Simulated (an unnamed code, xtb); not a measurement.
**A geometry optimisation of C2H4FZn with r2SCAN-D4/def2-SVP**

The starting geometry of this gas-phase doublet has its atoms placed at random.

| atom | x (Å) | y (Å) | z (Å) |
| --- | --- | --- | --- |
| C | 0.3422 | 0.1943 | 0.3837 |
| C | -1.2343 | 0.6532 | -0.2881 |
| F | -1.5955 | 0.2804 | -1.3751 |
| Zn | 2.1141 | -0.1237 | -0.8771 |
| H | 0.6072 | -0.4985 | -1.5781 |
| H | 0.6120 | 0.9211 | -0.6323 |
| H | 0.6954 | -0.0900 | 1.4110 |
| H | 0.2892 | -1.1440 | 0.4622 |

Q: Guess where an optimisation with r2SCAN-D4/def2-SVP ends from this start.

A: It loosens into C2H3 + FHZn, which stay close as a complex. Distances that change by over a tenth: C1–H6 (1.28 → 1.12 Å), Zn4–H5 (1.70 → 1.51 Å). Contacts that open: C1–Zn4 (2.20 → 2.58 Å), C2–F3 (1.20 → 1.80 Å), Zn4–H6 (1.85 → 2.37 Å). Contacts that close: C1–C2 (1.77 → 1.50 Å), C1–H8 (1.34 → 1.12 Å), F3–Zn4 (3.76 → 1.82 Å).

The energy falls by 6.16 eV over 42 steps:

```tsv
step	E − E(last) (eV)
1	6.164
6	0.560
10	0.522
15	0.511
19	0.476
24	0.415
28	0.345
33	0.135
37	0.009
42	0.000
```

Final geometry (Å):

```tsv
atom	x (Å)	y (Å)	z (Å)
C	0.0744	0.1901	0.6224
C	-1.2388	0.7518	0.1803
F	-0.9508	0.4260	-1.5708
Zn	0.6761	-0.3359	-1.8303
H	1.9580	-0.9651	-2.3066
H	0.9840	0.7392	0.2549
H	0.1091	0.2947	1.7230
H	0.2183	-0.9080	0.4336
```

From the same start GFN2-xTB ends elsewhere, differing in C2–F3 (1.39 against 1.80 Å here), F3–Zn4 (2.25 against 1.82 Å here).

From so rough a start the end depends on the optimiser's path, so another program may land elsewhere. No frequencies were run, so the end isn't proven a minimum. Open shells are spin-unrestricted. Run with the unnamed code, 5.6 min on 2 threads of Arm Neoverse V2 (shared host).
